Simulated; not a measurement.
Reactions of `C#[C][Sn]([Cl])([Cl])[Cl]`.

Gas-phase electronic energies from the program, PBE0-D4/def2-TZVP geometries. CCSD(T)/CBS is the MP2 limit (def2-TZVPP, def2-QZVPP) plus CCSD(T) − MP2 in def2-TZVPP, frozen cores. This one scheme is used for every species. Elements past krypton have def2 core potentials. For Br, Se, Sn outer-core shells are correlated without core-valence functions, which leaves a few kJ/mol of doubt a bond. Scalar relativity is left out up to krypton.

(1) Order these by ΔE at CCSD(T)/CBS, lowest first. (An estimate is asked.)
A. `C#[C][Sn]([Cl])([Cl])[Cl]` + HBr → `[Cl][Sn]([Cl])([Cl])[Br]` + acetylene
B. `C#[C][Sn]([Cl])([Cl])[Cl]` + H₂ → `[Cl][SnH]([Cl])[Cl]` + acetylene
C. `C#[C][Sn]([Cl])([Cl])[Cl]` + `[F][AlH][F]` → `C#[C][Al]([F])[F]` + `[Cl][SnH]([Cl])[Cl]`
D. `C#[C][Sn]([Cl])([Cl])[Cl]` + `C[SeH]` → `C#C[Se]C` + `[Cl][SnH]([Cl])[Cl]`

Largest T1 diagnostic: 0.014, for `C#[C][Al]([F])[F]`.

Results:

(1) A (-19.8 kcal/mol), C (-10.9 kcal/mol), B (-1.5 kcal/mol), D (+10.0 kcal/mol).

Wall times of runs on species here (2 to 8 atoms): PBE0-D4/def2-TZVPP single point (10 runs), 0.05 to 5.5 s each; PBE0-D4/def2-TZVP vibrational analysis (10 runs), 0.15 s to 3.1 min each. They ran on 2 to 4 threads of various AMD EPYC and Arm Neoverse processors (where recorded). Some hosts were shared, and the program was a development build.
